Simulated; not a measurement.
Spin states of KCl, started from a rough parent molecule geometry. Each multiplicity (1, 3) was relaxed separately, from its own r2SCANh/def2-TZVP geometry; that of the singlet:

```xyz
2

K     -0.8395    -0.7130    -0.7736
Cl     0.8395     0.7130     0.7736
```

Charge 0. Energies are electronic, without zero-point terms. Runs at multiplicity 5 are not shown (unconverged, doubtful or too high), so this orders the listed states alone. The multiplicity alone is fixed; the spatial state is the one that the search reached.

Results with frozen-core CCSD(T)/def2-TZVP (restricted for the singlet, unrestricted otherwise):

| state | ΔE (kcal/mol) | <S²> of the reference | point group | bonding | Hessian |
|---|---|---|---|---|---|
| singlet | 0.0 | 0.00 | C∞v | same bonds | minimum |
| triplet | 93.8 | 2.01 | C∞v | separated K + Cl (closest contact K···Cl 4.9 Å) | shallow minimum of a very loose contact (lowest mode 14 cm⁻¹) |

- singlet: Distances (Å): K1–Cl2 2.713.
- triplet: Shortest distance (Å): K1···Cl2 4.90.

Frozen core orbitals: 10, fewer than the noble-gas cores hold.
triplet: Which piece holds the spin is not read from the run.
triplet: Distances between the pieces and their soft modes are only loosely converged.
